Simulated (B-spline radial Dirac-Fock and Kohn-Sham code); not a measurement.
**L2 emission of Ra⁺**

System: radium as Ra⁺ in the configuration [Rn] 7s1.

Input file task.json (cfg lists n, l and occupation; rrms is the nuclear radius in fm):

```json
{"items": [{
  "Z": 88,
  "q": 1,
  "cfg": [[1, 0, 2], [2, 0, 2], [2, 1, 6], [3, 0, 2], [3, 1, 6], [3, 2, 10], [4, 0, 2], [4, 1, 6], [4, 2, 10], [4, 3, 14], [5, 0, 2], [5, 1, 6], [5, 2, 10], [6, 0, 2], [6, 1, 6], [7, 0, 1]],
  "A": 226,
  "rrms": 5.7211,
  "do": ["binding", "quiet", "decay"],
  "holes": ["K", "L1", "L2", "L3", "M1", "M2", "M3", "M4", "M5", "N1", "N2", "N3", "N4", "N5", "N6", "N7"]
}]}
```

Command: `python xray_run.py task.json out`

Calculated with a radial B-spline solver, using a relativistic independent-particle model: LDA orbitals of the hole state, radiative multipoles to third order, Auger rates from the Coulomb interaction with a continuum orbital, Dirac-Fock energies.

```
 line  multipole  energy (eV)  rate (s⁻¹)  share (%)
   Lη         E1      13654.5    1.07e+14       2.08
L2-M3         E2      14692.2    5.05e+12     0.0983
  Lβ1         E1      15233.5    3.97e+15       77.3
  Lγ5         E1      17268.6    2.87e+13      0.558
L2-N3         E2      17598.9    1.48e+12     0.0287
  Lγ1         E1      17842.5    8.59e+14       16.7
L2-N6         E2      18196.9    4.72e+12     0.0919
L2-O1         E1      18226.6    7.06e+12      0.137
  Lγ6         E1      18411.5    1.51e+14       2.94
L2-P1         E1            –    1.38e+12     0.0269
```

The listed lines hold 100.0 % of the radiative rate. A dash stands for an energy that rests on an unreliable hole state. The radiative width is 3.38 eV in the length form and 3.46 eV in the velocity form; the two differ because the transition energies are not eigenvalue differences of the potential that gave the orbitals.
